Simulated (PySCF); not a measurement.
Run record: EPR job, `Nc1c[c]cc(N)c1` [radical].

Computed with UKS B3LYP, pcH-1 on C H N, non-relativistic, mean-field spin-orbit, GIAO (PySCF 2.14.0). Geometry: GFN2-xTB. The input is one job of a driver script: a line of settings, then coordinates in Å.

Command:
```bash
OMP_NUM_THREADS=1 python probes_run.py task.json out
```

Input:
```
{"job": {"kind": "epr", "basis": "pcH-1"}, "charge": 0, "multiplicity": 2}
N      2.462871    -0.594194    -0.000923
C      1.216706     0.010051     0.021851
C      1.108166     1.409556    -0.028848
C     -0.146362     1.931394    -0.089544
C     -1.308425     1.224775    -0.093265
C     -1.205526    -0.173820    -0.015412
N     -2.347254    -0.953498     0.067751
C      0.056293    -0.756710     0.034484
H      3.234738    -0.009115     0.277694
H      2.501919    -1.527045     0.379925
H      1.996719     2.022388    -0.019288
H     -2.278392     1.694573    -0.152557
H     -2.239367    -1.914178    -0.218504
H     -3.193181    -0.521935    -0.269641
H      0.136679    -1.834252     0.084363
```

Problem. Give the output.

Solution. 
```
UKS, coarse grid
  cycle   1  E = -342.22537886  |g| = 3.88e-01
  cycle   2  E = -342.21890065  |g| = 4.22e-01
  cycle   3  E = -342.30144520  |g| = 3.05e-02
  cycle   4  E = -342.30165003  |g| = 2.62e-02
  cycle   5  E = -342.30199264  |g| = 7.43e-03
  cycle   6  E = -342.30203070  |g| = 3.82e-03
  cycle   7  E = -342.30204393  |g| = 1.34e-03
  cycle   8  E = -342.30204746  |g| = 4.95e-04
UKS, final grid
  cycle   1  E = -342.30203368  |g| = 3.44e-04
  cycle   2  E = -342.30203394  |g| = 3.43e-04
  cycle   3  E = -342.30203404  |g| = 1.87e-04
  cycle   4  E = -342.30203414  |g| = 1.41e-04
  cycle   5  E = -342.30203416  |g| = 4.13e-05
  cycle   6  E = -342.30203416  |g| = 1.07e-05
E = -342.30203416 Eh   <S^2> = 0.7564 (exact 0.7500)
g shifts (ppm)      1          2          3
  rmc          -165       -165       -165
  gc             33         15        -20
  oz_so        -587        -20        863
  total        -720       -170        677
hyperfine (MHz)  atom isotope    a_iso     a_fc   dipolar eigenvalues
    0   14N       2.17       2.17     -0.61     -0.22      0.84
    1   13C      62.37      62.37     -5.57     -2.44      8.02
    2   13C      17.67      17.67    -13.04     -2.01     15.05
    3   13C     394.39     394.39    -79.27    -63.61    142.88
    4   13C      17.66      17.66    -13.05     -2.01     15.06
    5   13C      62.39      62.39     -5.57     -2.44      8.01
    6   14N       2.20       2.20     -0.61     -0.22      0.83
    7   13C      -6.95      -6.95     -5.53      1.87      3.67
    8    1H       0.51       0.51     -1.77     -0.81      2.58
    9    1H       4.43       4.43     -1.41     -0.81      2.22
   10    1H      59.48      59.48     -6.69     -5.61     12.30
   11    1H      59.47      59.47     -6.69     -5.62     12.30
   12    1H       4.45       4.45     -1.40     -0.81      2.22
   13    1H       0.52       0.52     -1.77     -0.82      2.58
   14    1H       2.80       2.80     -1.54      0.21      1.33
```

rmc, gc and oz_so are the mass-correction, gauge-correction and orbital-Zeeman/spin–orbit parts of the g shift along its three principal axes; a_iso is the isotropic hyperfine coupling and a_fc its Fermi-contact part. The program numbers atoms from 0.

Problem. How far is ⟨S²⟩ from the pure-spin value?

Solution. S = 0.5 gives S(S+1) = 0.75; the run has 0.7564, 0.0064 more.

Problem. Get g_iso from the total shifts.

Solution. Their mean is -71 ppm; added to g_e = 2.002319 it gives 2.00225.

In short: ⟨S²⟩ 0.756; g_iso 2.0022.

Geometry: GFN2-xTB; no solvent, vibrations or thermal averaging.

Problem. Estimate the wall time. Hardware: Arm Neoverse V1, one thread (shared host). And the peak memory of the process?

Solution. About 76 s (density and orbital grids were written too), with 0.96 GiB resident at the peak, the Python interpreter and its libraries included.
Labels such as C1 count atoms from 1, the log's own numbers from 0.
